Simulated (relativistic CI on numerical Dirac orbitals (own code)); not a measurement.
# The 30-electron sequence from Th LXI to Lr LXXIV

Method of calculation: Dirac-Coulomb-Breit CI, KLI orbitals optimised for each configuration, QED by a radiative potential, unscaled Slater integrals (own radial code, finite nucleus).

Configuration list (outside the closed core [Ar] 3d10): 4s², 4s4p, 4p², 4s4d, 4d², 4s4f, 4p4d. Levels of other configurations are missing.

Energies above each ion's lowest level, in eV. Levels are followed by their leading LS label, which can pass from one level to another where the coupling changes.

| Ion | 4s² ¹S0 | 4s4p ³P°0 | 4s4p ³P°1 | 4p² ³P0 | 4s4p ³P°2 | 4s4p ¹P°1 | 4p² ³P1 |
| --- | --- | --- | --- | --- | --- | --- | --- |
| Th LXI | 0 | 124.89 | 135.58 | 285.04 | 409.09 | 432.3 | 560.04 |
| Pa LXII | ? | ? | ? | ? | ? | ? | ? |
| Cm LXVII | 0 | 141.51 | 153.52 | 322.04 | 545.48 | 570.54 | 715.67 |
| Bk LXVIII | 0 | 144.37 | 156.61 | 328.43 | 572.1 | 597.46 | 745.59 |
| Cf LXIX | 0 | 147.24 | 159.69 | 334.8 | 599.93 | 625.59 | 776.73 |
| Es LXX | 0 | 150.14 | 162.82 | 341.26 | 629.1 | 655.06 | 809.25 |
| Fm LXXI | 0 | 153.01 | 165.93 | 347.68 | 659.6 | 685.85 | 843.07 |
| Md LXXII | 0 | 155.93 | 169.08 | 354.19 | 691.58 | 718.12 | 878.41 |
| No LXXIII | 0 | 158.86 | 172.23 | 360.73 | 725.06 | 751.89 | 915.27 |
| Lr LXXIV | 0 | 161.71 | 175.32 | 367.11 | 760.03 | 787.14 | 953.54 |

(1) Fill in the row of Pa LXII.

The lowest level keeps the configuration 4s² and J = 0 throughout.

Between Z = 100 and 103 the energy of 4s4p ³P°0 follows a local power law Z^1.9. For orientation: electrostatic splittings inside a shell grow about linearly with the screened charge, excitations that change n as its square, and fine structure as its fourth power; written in Z itself the exponents are larger, since the screened charge grows faster in proportion.

Answers

(1) 4s² ¹S0 0, 4s4p ³P°0 127.64, 4s4p ³P°1 138.54, 4p² ³P0 291.15, 4s4p ³P°2 429.35, 4s4p ¹P°1 452.87, 4p² ³P1 583.48 (eV).

Run times: 10 timed runs behind this took 0.38 to 0.4 s of wall time each (median 0.38 s), on one thread (processor not recorded).
